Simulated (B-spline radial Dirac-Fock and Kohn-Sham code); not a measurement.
Fm²⁺: input and output of one calculation

ΔSCF core binding energies without Breit or QED terms, calculated with a radial finite-basis atomic code. Keys: rel is the Hamiltonian (dirac, or spin-free x2c and nr, where L3 and M5 stand for the whole 2p and 3d shells), method is hf or an exchange,correlation pair (spin-unpolarised, also for the hole states), nuc the nuclear model, radius_factor scales its radius, rmax is the box in bohr, h the logarithmic mesh step, order the B-spline order, points the quadrature points per cell, c_factor scales the speed of light, and damp, ndamp, maxit and tol steer the iteration. The run stops when the commutator error falls below 10·tol·max(1, Z/10), or the numerical noise floor, and the energy has settled to about 1e-8 Ha; the virial ratio is −V/T.

Input (task.json):

```json
{"items": [{"Z": 100, "q": 2, "cfg": [[1, 0, 2], [2, 0, 2], [2, 1, 6], [3, 0, 2], [3, 1, 6], [3, 2, 10], [4, 0, 2], [4, 1, 6], [4, 2, 10], [4, 3, 14], [5, 0, 2], [5, 1, 6], [5, 2, 10], [5, 3, 12], [6, 0, 2], [6, 1, 6]], "A": 257, "rrms": 5.8852, "do": "settings", "holes": ["K", "L3", "M5"],
  "settings": [{"rel": "dirac", "method": "hf", "nuc": "fermi", "radius_factor": 1.0, "rmax": 45.0, "h": 2.0, "order": 8, "points": 10, "c_factor": 1.0, "maxit": 74, "damp": 0.5, "ndamp": 3, "tol": 1e-08}]}]}
```

Command: `python xray2_run.py task.json out`

Ground-state iterations:

```
iter   energy (Ha)        error
   1   -23616.65880747  2.63e+01
   2   -23973.50941566  8.93e+00
   3   -24014.42032006  2.22e+00
   4   -24017.21649159  6.07e-01
   5   -24017.52513757  2.78e-01
   6   -24017.55854755  1.47e-02
   7   -24017.55895238  7.69e-04
   8   -24017.55897340  7.19e-05
   9   -24017.55897351  5.49e-06
  10   -24017.55897352  3.05e-07
```

The ground state converged in 10 iterations, with total energy -24017.55897 Ha, virial ratio 1.77772 and highest orbital energy -21.60 eV. ΔSCF binding energies: K (1s) 93860.0 eV, L3 (2p3/2) 16440.8 eV, M5 (3d5/2) 6531.8 eV.

Task: One setting is unsound. Which, and why?

Result: h is too large to resolve the orbitals. With the default settings (Dirac Hartree-Fock): The ground state converged in 11 iterations, with total energy -34863.04051 Ha, virial ratio 1.77761 and highest orbital energy -25.87 eV. ΔSCF binding energies: K (1s) 142930.4 eV, L3 (2p3/2) 20963.3 eV, M5 (3d5/2) 4521.7 eV.
